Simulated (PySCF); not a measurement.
## Mc¹¹³⁺ (moscovium, charge +113): Hartree-Fock from Schrödinger to Dirac-Coulomb-Breit

Occupied: 1s1/2. Hartree-Fock calculated with PySCF 2.14 in an uncontracted even-tempered set (17 s from 48 bohr⁻², ratio 2.3; 16 p from 57 bohr⁻², ratio 2.3), Gaussian nucleus throughout. NR is non-relativistic, sf-X2C the spin-free one-electron X2C Hamiltonian, X2C adds the bare one-electron spin-orbit term, X2C-SNSO screens it by Boettger's factors, DC is four-component Dirac-Coulomb, and the Gaunt and Breit terms are added at first order (total energies over the DC spinors, levels after relaxing the spinors in that mean field). QED terms are absent. Levels marked empty are virtual spinors of this ion.

```json
{"level (eV)": "1s1/2", "NR": "-177943.2", "sf-X2C": "-227280.0", "X2C": "-227280.0", "X2C-SNSO": "-227280.0"}
{"level (eV)": "2s1/2 (empty)", "NR": "-43740.4", "sf-X2C": "-59436.2", "X2C": "-59436.2", "X2C-SNSO": "-59436.2"}
{"level (eV)": "2p1/2 (empty)", "NR": "-43527.3", "sf-X2C": "-48399.1", "X2C": "-59435.7", "X2C-SNSO": "-59273.8"}
{"level (eV)": "2p3/2 (empty)", "NR": "-43527.3", "sf-X2C": "-48399.1", "X2C": "-45478.4", "X2C-SNSO": "-45500.3"}
{"level (eV)": "3s1/2 (empty)", "NR": "-19385.0", "sf-X2C": "-24657.5", "X2C": "-24657.5", "X2C-SNSO": "-24657.5"}
```

Q: Where do the four-component calculations put these levels?

A: 1s1/2: DC -227776.2, DC+Gaunt -227040.4, DC+Breit -227040.4; 2s1/2 (empty): DC -59518.5, DC+Gaunt -59422.5, DC+Breit -59434.9; 2p1/2 (empty): DC -59297.9, DC+Gaunt -59102.6, DC+Breit -59121.4; 2p3/2 (empty): DC -45525.5, DC+Gaunt -45458.8, DC+Breit -45478.1; 3s1/2 (empty): DC -24680.5, DC+Gaunt -24655.2, DC+Breit -24658.7 (eV).

```json
{"Hamiltonian": "NR", "E (hartree)": "-13150.2193", "E − E(DC) (hartree)": "3697.5704", "CPU seconds": "0.47"}
{"Hamiltonian": "sf-X2C", "E (hartree)": "-16829.4275", "E − E(DC) (hartree)": "18.3622", "CPU seconds": "0.28"}
{"Hamiltonian": "X2C", "E (hartree)": "-16829.4275", "E − E(DC) (hartree)": "18.3622", "CPU seconds": "0.28"}
{"Hamiltonian": "X2C-SNSO", "E (hartree)": "-16829.4275", "E − E(DC) (hartree)": "18.3622", "CPU seconds": "0.27"}
{"Hamiltonian": "DC", "E (hartree)": "-16847.7897", "E − E(DC) (hartree)": "0.0000", "CPU seconds": "5.1"}
{"Hamiltonian": "DC+Gaunt", "E (hartree)": "-16820.6001", "E − E(DC) (hartree)": "27.1896", "CPU seconds": "7.9"}
{"Hamiltonian": "DC+Breit", "E (hartree)": "-16820.6001", "E − E(DC) (hartree)": "27.1896", "CPU seconds": "74"}
```

Weight of the small component: 1s1/2 0.222, 2s1/2 0.0579, 2p1/2 0.0584, 2p3/2 0.0447, 3s1/2 0.0240.

The whole ladder took 90 s of wall time on 1 thread of AMD EPYC 7R43 64-Core Processor (shared host), launched as `OMP_NUM_THREADS=1 python relrun3.py TASK.json OUT` (a driver that calls PySCF for each Hamiltonian).
